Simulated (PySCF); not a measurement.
SMILES C[CH2][Ga]([NH2])[N](C)C (GFN2-xTB optimised geometry):

```
20

Ga    -0.358     0.490     0.000
C      1.696     0.490     0.000
C      2.378    -0.642     0.766
H      1.961     1.457     0.446
H      2.060     0.513    -1.033
H      2.192    -1.605     0.293
H      2.015    -0.693     1.792
H      3.458    -0.485     0.791
N     -1.223     2.114     0.000
H     -0.703     2.972    -0.139
H     -2.166     2.255    -0.339
N     -1.452    -0.995     0.195
C     -1.021    -2.364     0.001
C     -2.879    -0.899     0.431
H     -1.219    -2.972     0.894
H     -1.541    -2.833    -0.846
H      0.051    -2.382    -0.202
H     -3.458    -1.284    -0.420
H     -3.166    -1.473     1.322
H     -3.144     0.147     0.594
```

Calculation: PBE0/def2-SVP in PySCF.

Question: What are the frontier orbital energies and the dipole moment?

Answer: HOMO-2 -7.53 eV, HOMO-1 -6.89 eV, HOMO -5.67 eV, LUMO 0.46 eV, LUMO+1 0.79 eV; dipole moment 0.83 D.

On the same geometry PBE/def2-SVP in PySCF 2.14.0 gives HOMO-2 -6.24 eV, HOMO-1 -5.48 eV, HOMO -4.37 eV, LUMO -0.33 eV, LUMO+1 -0.06 eV; dipole moment 0.79 D.

Meta-Löwdin charges at PBE0/def2-SVP: Ga1 0.57, C2 -0.36, C3 -0.28, H4 0.10, H5 0.10, H6 0.09, H7 0.10, H8 0.10, N9 -0.62, H10 0.21, H11 0.20, N12 -0.36, C13 -0.18, C14 -0.18, H15 0.08, H16 0.08, H17 0.10, H18 0.08, H19 0.08, H20 0.10.
